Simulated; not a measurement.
The numbers below are computed, except where a source is named.
The indium ion In3+, 46 electrons, occupied as [Kr] 4d10 (the NIST ground configuration). Code: a radial shooting solver on a logarithmic mesh with Libxc functionals. Model: scalar-relativistic Kohn-Sham, LDA (Slater exchange, VWN5 correlation), spin-polarised, spherical densities, finite nucleus; Fermi nuclear charge, rms radius 4.6156 fm.

Local quantities along the radius. ELF = 1/(1 + alpha^2) is the electron localisation function; alpha = (tau - tau_W)/tau_unif compares the Pauli kinetic energy density with that of the uniform gas (summed over spins). tau is taken from the large components.

r (bohr),ELF,alpha
0.001511,0.999,0.02307
0.001967,0.999,0.02374
0.002562,0.999,0.02512
0.003336,0.999,0.02747
0.004309,0.999,0.03112
0.00561,0.999,0.03711
0.007306,0.998,0.04699
0.009513,0.996,0.06409
0.01239,0.991,0.09583
0.016,0.976,0.1573
0.02083,0.920,0.2948
0.02713,0.734,0.6025
0.03533,0.431,1.150
0.046,0.316,1.470
0.05942,0.463,1.077
0.07737,0.698,0.6581
0.1007,0.749,0.5789
0.1312,0.541,0.9212
0.1695,0.314,1.478
0.2207,0.495,1.010
0.2873,0.747,0.5820
0.3741,0.703,0.6494
0.4872,0.261,1.682
0.6293,0.303,1.518
0.8195,0.735,0.6009
1.067,0.743,0.5882
1.389,0.538,0.9271
1.809,0.232,1.817
2.337,0.054,4.168
3.043,0.006,13.38
3.963,0.000,70.88

On this mesh the ELF has minima near r = 0.046, 0.17, 0.55 bohr, which separate the shells, and maxima near 0.088 (0.75), 0.33 (0.77), 0.94 (0.77).

The run behind this needed 0.17 s (wall time) on one thread (processor not recorded).
